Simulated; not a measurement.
Reactions of `C[O][SbH][F]`.

Calculated with an electronic-structure code (gas phase, PBE0-D4/def2-TZVP geometries, no zero-point term in ΔE). CBS: MP2 limit from def2 TZ/QZ plus the TZ coupled-cluster correction, frozen cores. This one scheme is used for every species, atoms too. Functionals use def2-TZVPP. B3LYP here is the variant with VWN-RPA as its local correlation; programs differ in this. No spin–orbit coupling; open shells (•) take unrestricted orbitals. Spin–orbit coupling would lower the free atoms: a little for C, F, O. def2 core potentials past Kr. Bonds to Sb are less sure, by a few kJ/mol each and by 10 to 20 or more in all where they break to atoms, as the def2 sets lack core-valence functions. One conformer a species, not always the lowest.

| reaction | B3LYP-D4 (kcal/mol) | CCSD/CBS(def2) (kcal/mol) | B2PLYP (kcal/mol) | r2SCAN-D4 (kcal/mol) |
| --- | --- | --- | --- | --- |
| `C[O][SbH][F]` → C• + F• + 4 H• + O• + Sb• | 640.2 | 629.3 | 630.7 | 637.3 |
| `C[O][SbH][F]` + `[AlH3]` → `[F][SbH][AlH2]` + CH₃OH | -1.8 | -2.8 | -1.7 | -2.7 |
| `C[O][SbH][F]` + `CCO` → `CC[O][SbH][O]C` + H–F | 8.5 | 7.4 | 9.1 | 9.1 |
| `C[O][SbH][F]` + H–F → `[F][SbH][F]` + CH₃OH | -5.8 | -4.6 | -5.8 | -6.2 |
| `C[O][SbH][F]` + `[CH3]`• → `C[O][Sb][F]`• + CH₄ | -43.1 | -41.6 | -43.6 | -41.0 |
| `C[O][SbH][F]` + SiH₄ → `[F][SbH][SiH3]` + CH₃OH | 3.9 | 3.3 | 4.7 | 3.2 |
| `C[O][SbH][F]` + `CCC` → `C[O][SbH][CH](C)C` + H–F | 23.4 | 20.8 | 24.2 | 23.6 |
| `C[O][SbH][F]` + SiH₄ → `C[O][SbH][SiH3]` + H–F | 12.1 | 10.2 | 12.8 | 11.7 |
| `C[O][SbH][F]` → `C[O]`• + `[F][SbH]`• | 71.8 | 77.3 | 73.8 | 71.1 |
| `C[O][SbH][F]` → H• + `C[O][Sb][F]`• | 68.3 | 70.4 | 67.3 | 67.0 |

Question: Give the CCSD(T)/CBS values in the same order. (Best estimate.)

Answer: Computed: 641.6, -2.3, 6.4, -3.9, -42.1, 3.7, 19.5, 9.7, 80.7, 70.8 kcal/mol.

Largest T1 diagnostic: 0.019, for `C[O]`•.

Wall-clock times of runs on species here (2 to 17 atoms): PBE0-D4/def2-TZVPP single point (18 runs), 0.15 to 8 s each on 2 to 4 threads, plus one NVIDIA H100 GPU for 2 of the runs; PBE0-D4/def2-TZVP vibrational analysis (16 runs), 1.2 s to 2.7 min each on 2 to 4 threads. They ran on various AMD EPYC, Arm Neoverse and Intel Xeon processors (where recorded). Some hosts and some GPUs were shared with other jobs. The program was a development build.
